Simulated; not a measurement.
Hs II, 107 electrons, occupied as [Rn] 5f14 6d5 7s2 (the NIST ground configuration).

All-electron calculation, scalar-relativistic Kohn-Sham, r2SCAN, spin-polarised, spherical densities, finite nucleus; open shells are filled with parallel spins first (spin-orbit coupling, left out, can overturn this in heavy ions); meta-GGA in the generalised Kohn-Sham scheme; Fermi nuclear charge, rms radius 5.97 fm (estimated from 0.836 A^(1/3) + 0.57 fm). Program: a radial shooting solver on a logarithmic mesh with Libxc functionals.

Energy parts (eV):
| part | energy |
|---|---|
| total | -1157309.60 |
| kinetic | 1486515.13 |
| electron-nucleus | -3042850.85 |
| Hartree | 416330.63 |
| exchange-correlation | -17304.51 |

Orbitals (lengths in bohr, moments of r in powers of bohr; r(90%) holds 90 % of the orbital's charge):
[
 {"orbital": "1s down", "occ.": "1", "eigenvalue (eV)": "-174310.9", "<r^2>": "0.0001598", "r(90%)": "0.0199", "<1/r>": "170.6"},
 {"orbital": "1s up", "occ.": "1", "eigenvalue (eV)": "-174310.9", "<r^2>": "0.0001598", "r(90%)": "0.0199", "<1/r>": "170.6"},
 {"orbital": "2s up", "occ.": "1", "eigenvalue (eV)": "-34905.62", "<r^2>": "0.002333", "r(90%)": "0.0696", "<1/r>": "40.33"},
 {"orbital": "2s down", "occ.": "1", "eigenvalue (eV)": "-34905.41", "<r^2>": "0.002333", "r(90%)": "0.0696", "<1/r>": "40.33"},
 {"orbital": "2p up", "occ.": "3", "eigenvalue (eV)": "-26893.05", "<r^2>": "0.002341", "r(90%)": "0.0717", "<1/r>": "29.85"},
 {"orbital": "2p down", "occ.": "3", "eigenvalue (eV)": "-26892.86", "<r^2>": "0.002341", "r(90%)": "0.0717", "<1/r>": "29.85"},
 {"orbital": "3s up", "occ.": "1", "eigenvalue (eV)": "-9279.558", "<r^2>": "0.01509", "r(90%)": "0.169", "<1/r>": "14.51"},
 {"orbital": "3s down", "occ.": "1", "eigenvalue (eV)": "-9279.536", "<r^2>": "0.01509", "r(90%)": "0.169", "<1/r>": "14.51"},
 {"orbital": "3p up", "occ.": "3", "eigenvalue (eV)": "-7124.313", "<r^2>": "0.01763", "r(90%)": "0.185", "<1/r>": "11.66"},
 {"orbital": "3p down", "occ.": "3", "eigenvalue (eV)": "-7124.285", "<r^2>": "0.01763", "r(90%)": "0.185", "<1/r>": "11.66"},
 {"orbital": "3d up", "occ.": "5", "eigenvalue (eV)": "-5707.777", "<r^2>": "0.01499", "r(90%)": "0.175", "<1/r>": "10.55"},
 {"orbital": "3d down", "occ.": "5", "eigenvalue (eV)": "-5707.662", "<r^2>": "0.01499", "r(90%)": "0.175", "<1/r>": "10.55"},
 {"orbital": "4s up", "occ.": "1", "eigenvalue (eV)": "-2606.226", "<r^2>": "0.06765", "r(90%)": "0.350", "<1/r>": "6.351"},
 {"orbital": "4s down", "occ.": "1", "eigenvalue (eV)": "-2606.098", "<r^2>": "0.06765", "r(90%)": "0.350", "<1/r>": "6.350"},
 {"orbital": "4p up", "occ.": "3", "eigenvalue (eV)": "-1906.238", "<r^2>": "0.08376", "r(90%)": "0.391", "<1/r>": "5.277"},
 {"orbital": "4p down", "occ.": "3", "eigenvalue (eV)": "-1906.153", "<r^2>": "0.08376", "r(90%)": "0.391", "<1/r>": "5.277"},
 {"orbital": "4d up", "occ.": "5", "eigenvalue (eV)": "-1364.168", "<r^2>": "0.09045", "r(90%)": "0.413", "<1/r>": "4.731"},
 {"orbital": "4d down", "occ.": "5", "eigenvalue (eV)": "-1364.044", "<r^2>": "0.09044", "r(90%)": "0.413", "<1/r>": "4.731"},
 {"orbital": "4f up", "occ.": "7", "eigenvalue (eV)": "-846.2198", "<r^2>": "0.08291", "r(90%)": "0.408", "<1/r>": "4.375"},
 {"orbital": "4f down", "occ.": "7", "eigenvalue (eV)": "-846.0873", "<r^2>": "0.08290", "r(90%)": "0.408", "<1/r>": "4.375"},
 {"orbital": "5s up", "occ.": "1", "eigenvalue (eV)": "-654.3981", "<r^2>": "0.2673", "r(90%)": "0.688", "<1/r>": "2.971"},
 {"orbital": "5s down", "occ.": "1", "eigenvalue (eV)": "-653.9789", "<r^2>": "0.2674", "r(90%)": "0.688", "<1/r>": "2.971"},
 {"orbital": "5p up", "occ.": "3", "eigenvalue (eV)": "-425.9906", "<r^2>": "0.3528", "r(90%)": "0.794", "<1/r>": "2.469"},
 {"orbital": "5p down", "occ.": "3", "eigenvalue (eV)": "-425.6598", "<r^2>": "0.3530", "r(90%)": "0.794", "<1/r>": "2.468"},
 {"orbital": "5d up", "occ.": "5", "eigenvalue (eV)": "-232.1304", "<r^2>": "0.4601", "r(90%)": "0.920", "<1/r>": "2.101"},
 {"orbital": "5d down", "occ.": "5", "eigenvalue (eV)": "-231.8666", "<r^2>": "0.4598", "r(90%)": "0.919", "<1/r>": "2.101"},
 {"orbital": "6s up", "occ.": "1", "eigenvalue (eV)": "-116.7257", "<r^2>": "1.191", "r(90%)": "1.46", "<1/r>": "1.310"},
 {"orbital": "6s down", "occ.": "1", "eigenvalue (eV)": "-115.3945", "<r^2>": "1.165", "r(90%)": "1.44", "<1/r>": "1.326"},
 {"orbital": "6p up", "occ.": "3", "eigenvalue (eV)": "-59.3582", "<r^2>": "1.900", "r(90%)": "1.87", "<1/r>": "1.002"},
 {"orbital": "6p down", "occ.": "3", "eigenvalue (eV)": "-56.2719", "<r^2>": "1.837", "r(90%)": "1.83", "<1/r>": "1.023"},
 {"orbital": "5f up", "occ.": "7", "eigenvalue (eV)": "-53.7798", "<r^2>": "0.7607", "r(90%)": "1.23", "<1/r>": "1.625"},
 {"orbital": "5f down", "occ.": "7", "eigenvalue (eV)": "-53.1521", "<r^2>": "0.7441", "r(90%)": "1.21", "<1/r>": "1.635"},
 {"orbital": "7s up", "occ.": "1", "eigenvalue (eV)": "-17.0413", "<r^2>": "7.192", "r(90%)": "3.64", "<1/r>": "0.5029"},
 {"orbital": "6d up", "occ.": "5", "eigenvalue (eV)": "-15.7768", "<r^2>": "4.262", "r(90%)": "2.90", "<1/r>": "0.6646"},
 {"orbital": "7s down", "occ.": "1", "eigenvalue (eV)": "-14.1998", "<r^2>": "8.368", "r(90%)": "3.96", "<1/r>": "0.4596"},
 {"orbital": "6d down", "occ.": "0", "eigenvalue (eV)": "-11.7529", "<r^2>": "4.730", "r(90%)": "3.11", "<1/r>": "0.6489"},
 {"orbital": "7p up", "occ.": "0", "eigenvalue (eV)": "-7.1769", "<r^2>": "14.86", "r(90%)": "5.32", "<1/r>": "0.3480"},
 {"orbital": "7p down", "occ.": "0", "eigenvalue (eV)": "-6.0240", "<r^2>": "14.94", "r(90%)": "5.26", "<1/r>": "0.3356"}
]

The highest occupied level is 7s down at -14.200 eV. The density falls to 0.001 e/bohr^3 at r = 4.29 bohr. Spin moment in Bohr magnetons: 5. The electron density at the nucleus is 2.82e+07 e/bohr^3 (large components only). The spin density at the nucleus is 77.8 e/bohr^3 (1s 1.1, 2s -16.3, 3s 8.8, 4s 18.0, 5s 0.3, 6s -243.7, 7s 309.6). For comparison, the ionisation energy in NIST's Atomic Spectra Database is 18.2 eV (semi-empirical). In exact Kohn-Sham theory the highest level is minus the ionisation energy, but local and semilocal functionals leave it too shallow, through self-interaction and a potential that decays too fast; potentials with the right tail come closer.

Run time: the calculation behind this took 0.37 s of wall time on one thread (processor not recorded).
